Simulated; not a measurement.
Series B-XY, Y = silyl, computed as singlets and as triplets. All species are isolated molecules in the gas phase. One relaxed conformer stands for each flexible species; it need not be the lowest. Strings in code marks are SMILES.

Quantity: adiabatic spin-state energy, in eV. The DFT solution of `[BH-][SiH3]`, `[SiH3][B-][SiH3]`, `[AlH2][B-][SiH3]`, `C#C[B-][SiH3]`, `[C-]#[N+][B-][SiH3]`, `N#C[B-][SiH3]` and `C=C[B-][SiH3]` is unstable or spin-contaminated; the geometry comes from it.

Level 1: BLYP/aug-cc-pVTZ // PBE0-D3(BJ)/def2-TZVPD
Level 2: CAM-B3LYP/aug-cc-pVTZ // PBE0-D3(BJ)/def2-TZVPD
Level 3: HSE06/aug-cc-pVTZ // PBE0-D3(BJ)/def2-TZVPD
Level 4: PBE/aug-cc-pVTZ // PBE0-D3(BJ)/def2-TZVPD

```json
[
 {"species": "`[BH-][SiH3]`: multiplicity 3 minus multiplicity 1", "level 1": "-0.219", "level 2": "(withheld)", "level 3": "-0.49", "level 4": "(withheld)"},
 {"species": "`[SiH3][B-][SiH3]`: multiplicity 3 minus multiplicity 1", "level 1": "-0.403", "level 2": "-0.55", "level 3": "-0.64", "level 4": "-0.54"},
 {"species": "`[SiH3][B-]S`: multiplicity 3 minus multiplicity 1", "level 1": "0.52", "level 2": "(withheld)", "level 3": "0.259", "level 4": "0.388"},
 {"species": "`[AlH2][B-][SiH3]`: multiplicity 3 minus multiplicity 1", "level 1": "-0.052", "level 2": "-0.177", "level 3": "(withheld)", "level 4": "(withheld)"},
 {"species": "`C#C[B-][SiH3]`: multiplicity 3 minus multiplicity 1", "level 1": "-0.148", "level 2": "-0.335", "level 3": "-0.428", "level 4": "-0.304"},
 {"species": "`[C-]#[N+][B-][SiH3]`: multiplicity 3 minus multiplicity 1", "level 1": "(withheld)", "level 2": "-0.295", "level 3": "-0.44", "level 4": "-0.372"},
 {"species": "`N#C[B-][SiH3]`: multiplicity 3 minus multiplicity 1", "level 1": "-0.433", "level 2": "-0.54", "level 3": "-0.67", "level 4": "-0.59"},
 {"species": "`C=C[B-][SiH3]`: multiplicity 3 minus multiplicity 1", "level 1": "(withheld)", "level 2": "-0.281", "level 3": "(withheld)", "level 4": "-0.272"}
]
```

**Question.** Some entries are withheld; supply them.

**Answer.** 
- `[BH-][SiH3]`: multiplicity 3 minus multiplicity 1, level 2: -0.343
- `[BH-][SiH3]`: multiplicity 3 minus multiplicity 1, level 4: -0.413
- `[SiH3][B-]S`: multiplicity 3 minus multiplicity 1, level 2: 0.350
- `[AlH2][B-][SiH3]`: multiplicity 3 minus multiplicity 1, level 3: -0.280
- `[AlH2][B-][SiH3]`: multiplicity 3 minus multiplicity 1, level 4: -0.191
- `[C-]#[N+][B-][SiH3]`: multiplicity 3 minus multiplicity 1, level 1: -0.207
- `C=C[B-][SiH3]`: multiplicity 3 minus multiplicity 1, level 1: -0.146
- `C=C[B-][SiH3]`: multiplicity 3 minus multiplicity 1, level 3: -0.372
